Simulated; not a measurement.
## Ligand exchange: AuCl + C2H4S → AuSH + C2H3Cl

Species: AuCl (gold monochloride), singlet; C2H4S `C=CS`, singlet; AuSH `[SH][Au]`, singlet; C2H3Cl `C=CCl`, singlet. The partners trade Cl for SH: Au–Cl and C–SH bonds give way to Au–SH and C–Cl.

Shapes, held fixed at every level: PBE0-D4/def2-TZVP. Flexible molecules stand in one conformer, not always the lowest. Programs: an electronic-structure code. Electronic energies: no zero-point or thermal term.

| level | kind | ΔE (kJ/mol) | less CCSD(T)/def2-TZVPP | core time (sum over the molecules) |
| --- | --- | --- | --- | --- |
| HF/def2-TZVPP | Hartree–Fock | +23.8 | +33.5 | – |
| PBE-D4/def2-TZVPP | GGA | -13.7 | -4.0 | 9.9 s |
| r2SCAN-D4/def2-TZVPP | meta-GGA | -10.6 | -0.9 | 18 s |
| wB97X-V/def2-TZVPP | range-separated hybrid | +3.0 | +12.7 | 24 s |
| B2PLYP/def2-TZVPP | double hybrid | -9.2 | +0.5 | 18 s |
| MP2/def2-TZVPP | perturbation theory | -20.7 | -11.0 | – |
| CCSD(T)/def2-TZVPP | coupled cluster or CI | -9.7 | 0.0 | 64 s |

The highest level, CCSD(T)/def2-TZVPP, gives ΔE = -9.7 kJ/mol; the levels span -20.7 to +23.8. They disagree on the sign: 2 of 7 are positive. The column of differences is taken from that level and isn't an error. No measured value is set beside it here. T1 is large for AuCl, AuSH, so single-reference values are less sure there. For atoms past krypton def2 sets carry core potentials with scalar relativity. Correlated rows may include outer-core shells of Au, which these sets cover unevenly. Core time is wall time times threads, on shared x86 and Arm servers, and rough.

Timing: 23 timed runs behind this (inputs of 2 to 7 atoms) took 0.55 to 16 s of wall time each (median 2.2 s), on 2 to 4 threads of AMD EPYC 7R13 or Intel Xeon Platinum 8488C (where recorded). Among them: PBE-D4/def2-TZVPP single point (4 runs, 2 to 7 atoms), 0.55 to 1.7 s each; PBE0-D4/def2-TZVP vibrational analysis (3 runs, 2 to 6 atoms), 8.5 to 16 s each. The times give a sense of scale, and aren't a controlled comparison. Some hosts were shared, and the program was a development build.
